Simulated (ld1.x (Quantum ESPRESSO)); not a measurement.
# Configuration tests for I (TM)

iodine (I), norm-conserving Troullier–Martins (Kleinman–Bylander form), made with ld1.x (Quantum ESPRESSO) 7.5 (PBE, fully relativistic). Core [Kr] 4d10, reference 5s2 5p4 (charge +1). Waves: 5s (bound): rc 1.80 bohr; 5p (bound): rc 1.65 bohr; 5d channel at -0.2 Ry: rc 1.45 bohr. Local part: all-electron potential smoothed inside 1.40 bohr (lloc = -1). Core correction: Bessel-smoothed model core inside 1.20 bohr.

Open shells are filled in proportion to 2j + 1 (rel_dist='average').

Energies are relative to the spin-unpolarised reference configuration 5s2 5p4; without spin polarisation the order of configurations can differ from experiment. Not all tests gave a result: 4 of 7 tests not solved or not reliable. Left out of the table: 5s2 5p5 (solver errors, printed error -217 eV); 5s2 5p2 (solver errors, printed error -9.0 eV); 5s2 5p5.3 (solver errors, printed error -276 eV); 5s2 5p1 (solver errors, printed error +5.8 eV).

```json
{"valence configuration": "5s2 5p3", "charge": "+2", "ΔE all-electron (eV)": "19.875", "error AE − PS (meV)": "+67"}
{"valence configuration": "5s1 5p5", "charge": "+1", "ΔE all-electron (eV)": "10.933", "error AE − PS (meV)": "+16"}
{"valence configuration": "5s1 5p6", "charge": "0", "ΔE all-electron (eV)": "-0.788", "error AE − PS (meV)": "+0.2"}
```

Levels in the configuration 5s2 5p3:

| level | all-electron (eV) | pseudo (eV) |
| --- | --- | --- |
| 5s j=1/2 | -35.980 | -35.750 |
| 5p j=1/2 | -25.366 | -25.198 |
| 5p j=3/2 | -24.075 | -23.931 |

Note: ghost states, extra bound levels that the all-electron valence spectrum of the same l lacks: d3/2 at -131.0 eV, s at -129.1 eV, d5/2 at -119.0 eV, p3/2 at -12.8 eV, p1/2 at -6.1 eV. A true bound ghost makes a file unfit for plane-wave use.

Timing: the run behind this needed 2.1 s on one thread (processor not recorded).
